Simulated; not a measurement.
CoCp(PH3)2 (C5H11CoP2), relaxed as a triplet with UKS PBE0-D4/def2-SVP, starting from the PBE0-D4/def2-SVP geometry of the neutral singlet. Force threshold 0.02 eV/Å.

Start:

| atom | x (Å) | y (Å) | z (Å) |
| --- | --- | --- | --- |
| Co1 | -0.0435 | 0.0370 | 0.1239 |
| C2 | 0.4041 | 0.7650 | -1.7278 |
| C3 | -0.7375 | -0.0770 | -1.8496 |
| C4 | -0.3561 | -1.3481 | -1.3473 |
| C5 | 1.0450 | -1.3167 | -1.0069 |
| C6 | 1.5171 | -0.0132 | -1.2504 |
| H7 | 0.4499 | 1.8156 | -2.0166 |
| H8 | -1.7168 | 0.2061 | -2.2306 |
| H9 | -0.9994 | -2.2261 | -1.2844 |
| H10 | 1.6271 | -2.1565 | -0.6298 |
| H11 | 2.5328 | 0.3489 | -1.0985 |
| P12 | -0.8076 | -1.0565 | 1.7350 |
| H13 | -0.3255 | -2.3747 | 2.0073 |
| H14 | -2.1915 | -1.4204 | 1.8338 |
| H15 | -0.7098 | -0.5747 | 3.0754 |
| P16 | 0.0468 | 1.8569 | 1.1489 |
| H17 | -0.0111 | 1.9174 | 2.5745 |
| H18 | -0.9088 | 2.9059 | 0.9400 |
| H19 | 1.1846 | 2.7111 | 1.0031 |

| step | energy (eV) | largest force component (eV/Å) | SCF passes |
| --- | --- | --- | --- |
| 1 | -61534.3393 | 2.033 | 64 |
| 2 | -61534.9722 | 0.845 | 49 |
| 3 | -61535.1625 | 0.699 | 47 |
| 4 | -61535.2007 | 0.424 | 45 |
| 5 | -61535.2291 | 0.192 | 43 |
| 6 (rejected) | -61535.2181 | 0.435 | 40 |
| 7 | -61535.2401 | 0.066 | 40 |
| 8 (rejected) | -61535.2392 | 0.160 | 41 |
| 9 | -61535.2421 | 0.013 | 37 |
| 10 | -61535.2433 | 0.028 | 37 |
| 11 | -61535.2445 | 0.056 | 39 |
| 12 | -61535.2446 | 0.088 | 37 |
| 13 | -61535.2454 | 0.079 | 30 |
| 14 | -61535.2457 | 0.024 | 32 |
| 15 | -61535.2457 | 0.021 | 31 |
| 16 | -61535.2458 | 0.004 | 30 |

Force components are those of the run's own axes.

End:

```xyz
19

Co   -0.3249    0.1334    0.1673
C     0.4359    0.7424   -1.8360
C    -0.6587   -0.1577   -1.9634
C    -0.2691   -1.4178   -1.4292
C     1.0471   -1.2755   -0.9122
C     1.4809    0.0541   -1.1619
H     0.4657    1.7704   -2.1963
H    -1.6081    0.0601   -2.4537
H    -0.8709   -2.3262   -1.4254
H     1.6398   -2.0590   -0.4398
H     2.4616    0.4597   -0.9133
P    -0.9706   -1.2328    1.8407
H    -0.6907   -2.6204    1.6885
H    -2.3467   -1.4106    2.1888
H    -0.5358   -1.1497    3.2010
P     0.0764    2.1002    1.1949
H     0.4991    2.2716    2.5510
H    -0.9160    3.1277    1.2712
H     1.0849    2.9300    0.6277
```

By distances, no bond broke or formed. The bond that changes most is Co1–C2, from 2.04 to 2.23 Å (atoms count from 1).

The force fell under the threshold at step 9, but the optimiser went on and released 0.004 eV more. No frequencies were taken in this run, so the end may be a saddle point.

It took 3.2 min on 4 threads of Arm Neoverse V1 on a shared host, peak host memory 0.97 GiB.
